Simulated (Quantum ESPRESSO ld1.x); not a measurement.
Values are calculated unless marked as measured or tabulated.
Cf22+, configuration [Xe] 4f14 5d6 6s2 (not the ground configuration). Level of theory: Dirac Kohn-Sham, BLYP, spin-unpolarised, spherical densities, point nucleus; open shells fill j = l - 1/2 first (ld1.x of Quantum ESPRESSO 7.5).

Unscreened Slater integrals over Kohn-Sham orbitals (cm^-1). Large and small components are both included.

| integral | value |
|---|---|
| F0(6s1/2,6s1/2) | 192240 |
| F0(6s1/2,5d5/2) | 219070 |
| G2(6s1/2,5d5/2) | 38771 |
| F0(6s1/2,5d3/2) | 220520 |
| G2(6s1/2,5d3/2) | 35452 |
| F0(6s1/2,5p3/2) | 223370 |
| G1(6s1/2,5p3/2) | 26483 |
| F0(6s1/2,5p1/2) | 228580 |
| G1(6s1/2,5p1/2) | 21587 |
| F0(5d5/2,5d5/2) | 278510 |
| F2(5d5/2,5d5/2) | 148040 |
| F4(5d5/2,5d5/2) | 102280 |
| F0(5d5/2,5d3/2) | 282090 |
| F2(5d5/2,5d3/2) | 149680 |
| G2(5d5/2,5d3/2) | 149050 |
| G4(5d5/2,5d3/2) | 103000 |
| F0(5d5/2,5p3/2) | 289190 |
| F2(5d5/2,5p3/2) | 153460 |
| G1(5d5/2,5p3/2) | 194080 |
| G3(5d5/2,5p3/2) | 123750 |
| F0(5d5/2,5p1/2) | 301620 |
| G3(5d5/2,5p1/2) | 114020 |
| F0(5d3/2,5d3/2) | 285880 |
| F2(5d3/2,5d3/2) | 151760 |
| F0(5d3/2,5p3/2) | 293360 |
| F2(5d3/2,5p3/2) | 156240 |
| G1(5d3/2,5p3/2) | 198360 |
| G3(5d3/2,5p3/2) | 126700 |
| F0(5d3/2,5p1/2) | 306660 |
| G1(5d3/2,5p1/2) | 190010 |
| F0(5p3/2,5p3/2) | 301720 |
| F2(5p3/2,5p3/2) | 162530 |
| F0(5p3/2,5p1/2) | 316570 |
| G2(5p3/2,5p1/2) | 157990 |
| F0(5p1/2,5p1/2) | 335400 |

Time and hardware: the run behind this needed 0.73 s of wall time on one thread (processor not recorded).
